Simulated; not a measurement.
Program: an electronic-structure code. Geometries: PBE0-D4/def2-TZVP. ΔE: electronic, gas phase. CBS: MP2 limit from def2 TZ/QZ plus the TZ coupled-cluster correction, frozen cores. DFT in def2-TZVPP. def2 core potentials past Kr. For I, Se outer-core shells are correlated without core-valence functions, which leaves a few kJ/mol of doubt a bond. Scalar relativity is left out up to krypton. One conformer a species, not always the lowest.

Consider the ligand exchange at a B–I bond: `CB(F)I` + H₂Se → `CB(F)[SeH]` + HI.

`CB(F)I`:

Z-matrix (Å, degrees):
```
C
B 1 1.551
H 1 1.093 2 110.7
H 1 1.095 2 109.7 3 116.5
H 1 1.092 2 112.1 3 -122.5
F 2 1.315 1 122.4 3 126.6
I 2 2.149 1 121.6 3 -53.9
```

H₂Se:

```xyz
3

Se   -0.087   -0.657    0.170
H    -0.788    0.274   -0.720
H     0.875    0.383    0.550
```

`CB(F)[SeH]`:

Z-matrix (Å, degrees):
```
C
B 1 1.557
H 1 1.096 2 109.2
H 1 1.089 2 114.6 3 121.9
H 1 1.095 2 109.4 3 -115.8
F 2 1.330 1 119.3 3 59.2
Se 2 1.950 1 126.3 3 -120.7
H 7 1.466 2 94.6 1 -0.1
```

HI:

Z-matrix (Å, degrees):
```
I
H 1 1.610
```

```csv
level,ΔE (kJ/mol)
revPBE-D4,-2.7
B2PLYP,-1.5
BLYP,-2.1
r2SCANh,-1.6
```

Q: What does CCSD(T)/CBS give? (Estimate.)

A: The calculation gave: -0.9 kJ/mol. The listed levels differ from it by -1.8, -0.6, -1.2, -0.7 kJ/mol.

Largest T1 diagnostic among the species: 0.011.

Leaving LDA and LC-ωPBE aside and taking each functional with its dispersion term where it has one, the values, not all of them listed here, spread over 2.6 kJ/mol, from B97M-V to PBE-QIDH.

CCSD(T)/CBS has its own doubt, a few kJ/mol and more with outer-core shells, so smaller differences from it don't rank the levels.

Wall times of runs on species here (2 to 8 atoms): revPBE-D4/def2-TZVPP single point (4 runs), 0.3 to 1.6 s each; PBE-D4/def2-TZVPP single point (4 runs), 0.4 to 2 s each; B97M-V/def2-TZVPP single point (4 runs), 0.9 to 7 s each; PBE0-D4/def2-TZVP vibrational analysis (4 runs), 3.6 s to 2.4 min each. They ran on 2 threads of AMD EPYC 7R13 (where recorded). Some hosts were shared, so the times are rough. The program was a development build.
